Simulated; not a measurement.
Reactions of `[CH3][GeH2][N]=CO`.

Computed with an electronic-structure code on PBE0-D4/def2-TZVP structures; ΔE is electronic, products minus reactants. CCSD(T)/CBS is the MP2 limit (def2-TZVPP, def2-QZVPP) plus CCSD(T) − MP2 in def2-TZVPP, frozen cores. This one scheme is used for every species. Double bonds are as drawn, so ΔE can hold a change between cis and trans. DFT in def2-TZVPP. B3LYP here is the variant with VWN-RPA as its local correlation; programs differ in this. For Ge outer-core shells are correlated without core-valence functions, which leaves a few kJ/mol of doubt a bond. Scalar relativity is left out up to krypton. One conformer a species, not always the lowest.

```json
{"reaction": "`[CH3][GeH2]/[N]=C\\O` + `C[SiH2]O` → `C[SiH2][O][GeH2][CH3]` + `N=CO`", "CCSD(T)/CBS(def2) (kJ/mol)": "-46"}
{"reaction": "`[CH3][GeH2]/[N]=C\\O` + `C#N` → `[CH3][GeH2][C]#N` + `N=CO`", "CCSD(T)/CBS(def2) (kJ/mol)": "-32"}
{"reaction": "`[CH3][GeH2]/[N]=C\\O` + `BCBF` → `B[CH2][GeH2][CH3]` + `O/C=N/BF`", "CCSD(T)/CBS(def2) (kJ/mol)": "-75"}
{"reaction": "`[CH3][GeH2]/[N]=C\\O` + `O=CO` → `[CH3][GeH2][C](=O)O` + `N=CO`", "CCSD(T)/CBS(def2) (kJ/mol)": "?"}
{"reaction": "`[CH3][GeH2]/[N]=C\\O` + `FBS` → `[CH3][GeH2][SH]` + `O/C=N/BF`", "CCSD(T)/CBS(def2) (kJ/mol)": "-57"}
{"reaction": "`[CH3][GeH2]/[N]=C\\O` + `C[SiH2][CH2][AlH2]` → `C[SiH2][GeH2][CH3]` + `O/C=N/[CH2][AlH2]`", "CCSD(T)/CBS(def2) (kJ/mol)": "80"}
{"reaction": "`[CH3][GeH2]/[N]=C\\O` + `CBCF` → `C[BH][GeH2][CH3]` + `O/C=N/CF`", "CCSD(T)/CBS(def2) (kJ/mol)": "?"}
{"reaction": "`[CH3][GeH2]/[N]=C\\O` + `BO[SiH3]` → `B[O][GeH2][CH3]` + `O/C=N/[SiH3]`", "CCSD(T)/CBS(def2) (kJ/mol)": "3"}
```

Task: Fill in the missing values. (An estimate is asked.)

Result: The calculation gave: `[CH3][GeH2]/[N]=C\O` + `O=CO` → `[CH3][GeH2][C](=O)O` + `N=CO`: +15.9 kJ/mol; `[CH3][GeH2]/[N]=C\O` + `CBCF` → `C[BH][GeH2][CH3]` + `O/C=N/CF`: +47.4 kJ/mol.

Largest T1 diagnostic: 0.016, for `O=CO`.

Wall times of runs on species here (3 to 15 atoms): PBE0-D4/def2-TZVPP single point (22 runs), 0.3 to 6 s each on 2 to 4 threads, plus one NVIDIA H100 GPU for 2 of the runs; CCSD(T)/def2-QZVPP single point (6 runs), 3.6 s to 9.2 min each on 2 threads, plus one NVIDIA H100 GPU for 2 of the runs. They ran on various AMD EPYC, Arm Neoverse and Intel Xeon processors (where recorded). Some hosts and some GPUs were shared, so the times are rough. The program was a development build.
